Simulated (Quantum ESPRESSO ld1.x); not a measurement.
Hf II, configuration [Xe] 4f14 5d1 6s2 (the NIST ground configuration). Calculated with ld1.x of Quantum ESPRESSO 7.5: Dirac Kohn-Sham, LDA (Slater exchange, Perdew-Zunger correlation), spin-unpolarised, spherical densities, point nucleus; open shells are shared between the two j in proportion to 2j + 1; speed of light set to 274.072 atomic units (2 times the physical value, a model run).

Radial electron density D(r) = 4 pi r^2 rho(r):

r (bohr)  D(r) (e/bohr)
0.00149           7.190
0.001735          9.307
0.002036          12.14
0.00237           15.51
0.00276           19.66
0.003213          24.70
0.00374           30.71
0.004354          37.70
0.005069          45.63
0.005901          54.33
0.006869          63.46
0.007997          72.53
0.00931           80.87
0.01084           87.71
0.01272           92.47
0.01481           94.15
0.01724           93.09
0.02007           90.07
0.02336           86.68
0.0272            85.13
0.03166           87.53
0.03686           94.95
0.04291           106.4
0.04995           118.6
0.05815           126.7
0.0677            127.1
0.07881           119.6
0.09249           108.2
0.1077            101.7
0.1253            104.2
0.1459            112.4
0.1699            116.6
0.1978            108.2
0.2302            88.15
0.268             68.00
0.312             59.52
0.3632            63.66
0.4229            70.14
0.4923            68.20
0.5731            56.08
0.6726            39.32
0.783             26.64
0.9115            19.18
1.061             15.06
1.235             11.83
1.438             8.530
1.674             5.492
1.949             3.287
2.269             2.034
2.641             1.428
3.075             1.079
3.58             0.7685
4.201            0.4526
4.891            0.2197
5.694           0.08296
6.628           0.02357
7.716          0.004868
8.983         0.0007036

D(r) has 4 maxima, at r = 0.0150, 0.0630, 0.167, 0.444 bohr, and minima at 0.0270, 0.111, 0.317 bohr, inside which lie 1.96, 11.33, 30.10 electrons.

Timing: the calculation behind this took 0.86 s of wall time on one thread (processor not recorded).
